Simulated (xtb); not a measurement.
Cl₃OTa (SMILES [O]=[Ta]([Cl])([Cl])[Cl]), singlet, geometry from GFN2-xTB (such geometries of metal compounds can be far from the true shape).

The xtb input:
```
$ xtb mol.xyz --gfn 1 --json

# file mol.xyz
5

Ta     0.15665099     0.08849969    -0.15002696
O      1.28874592     0.72807464    -1.23425093
Cl     1.08693711    -0.91589593     1.59030402
Cl    -1.17072286    -1.42716546    -1.06863054
Cl    -1.19536069     1.62040996     0.70338389
```

**Question.** Give the HOMO-LUMO gap at the level GFN1-xTB in xtb.

**Answer.** 4.59 eV

**Question.** Estimate the partial charges in atom order that GFN1-xTB returns for this input.

**Answer.** Ta1 1.51, O2 -0.64, Cl3 -0.29, Cl4 -0.29, Cl5 -0.29

**Question.** Estimate the total energy that GFN1-xTB returns for this input.

**Answer.** -19.6186 Eh

**Question.** What is the computed dipole moment (GFN1-xTB)?

**Answer.** 2.75 D
